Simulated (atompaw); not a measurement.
# Logarithmic derivatives: Ar, PAW (atompaw)

- Element: Ar (Z = 18)
- Generator: atompaw 4.2.0.5
- Type: PAW
- Functional: PBE
- Relativity: scalar-relativistic
- Frozen core: [Ne]
- Valence charge: 8
- Reference configuration: 3s2 3p5 (charge +1)
- Partial waves: 3s (bound): rc 1.30 bohr; 3s channel at -0.55 Ry: rc 1.30 bohr; 3p (bound): rc 1.40 bohr; 3p channel at 0.4 Ry: rc 1.40 bohr; 3d channel at 0.25 Ry: rc 1.30 bohr; 3d channel at 1.5 Ry: rc 1.30 bohr
- Local potential: ultrasoft scheme with l = 3 at 0 Ry, radius 1.35 bohr
- Core correction: smooth core density matched at 0.85 bohr
- Augmentation charge: besselshape compensation charge, radius 1.05 bohr; PAW radius 1.40 bohr; waves and projectors: custom polynom vanderbiltortho

The phase is arctan(r·u′/u) with u = r·R(r), unwrapped; energies in Ry, scanned from -5 to 5 Ry. A pole is an energy at which the radial function vanishes at the test radius. The pseudo phase is shifted by a multiple of π to meet the all-electron one at the reference energy, and phase errors are pseudo minus all-electron; the curves can meet again beyond the range given. Levels narrower than the energy grid can be missing from the lists of poles.

**Question.** For each channel, where are the poles, and over which energies does the pseudopotential scatter like the atom?

**Answer.**

| channel | radius (bohr) | reference energy (Ry) | poles, all-electron | poles, pseudo | unbroken range about the reference energy with phases within 0.05 rad | phase error 1 Ry above the reference energy (rad) |
| --- | --- | --- | --- | --- | --- | --- |
| s | 1.41 | -2.70 | 2.44 | 2.44 | the whole range | +0.000 |
| p | 1.41 | -1.63 | 3.80 | 3.79 | the whole range | -0.000 |
| d | 1.41 | 0.25 | 4.63 | 4.64 | the whole range | +0.000 |

Phases in the s channel:

```
E (Ry)  all-electron  pseudo
 -5.00         0.809   0.809
 -4.76         0.734   0.734
 -4.52         0.643   0.643
 -4.28         0.531   0.531
 -4.04         0.395   0.395
 -3.80         0.233   0.233
 -3.56         0.046   0.046
 -3.32        -0.156  -0.156
 -3.08        -0.358  -0.358
 -2.84        -0.545  -0.545
 -2.60        -0.708  -0.708
 -2.36        -0.845  -0.845
 -2.12        -0.957  -0.957
 -1.88        -1.050  -1.050
 -1.64        -1.125  -1.125
 -1.40        -1.188  -1.188
 -1.16        -1.241  -1.241
 -0.92        -1.286  -1.286
 -0.68        -1.324  -1.324
 -0.44        -1.358  -1.358
 -0.20        -1.387  -1.387
  0.04        -1.413  -1.413
  0.28        -1.435  -1.435
  0.52        -1.456  -1.456
  0.76        -1.475  -1.475
  1.00        -1.492  -1.492
  1.24        -1.507  -1.507
  1.48        -1.522  -1.522
  1.72        -1.535  -1.535
  1.96        -1.548  -1.548
  2.20        -1.560  -1.560
  2.44        -1.571  -1.571
  2.68        -1.581  -1.582
  2.92        -1.591  -1.592
  3.16        -1.601  -1.602
  3.40        -1.611  -1.611
  3.64        -1.620  -1.620
  3.88        -1.629  -1.629
  4.12        -1.637  -1.638
  4.36        -1.646  -1.647
  4.60        -1.654  -1.655
  4.84        -1.662  -1.664
```

Timing: the atompaw run behind this took 0.94 s of wall time on one thread (processor not recorded).
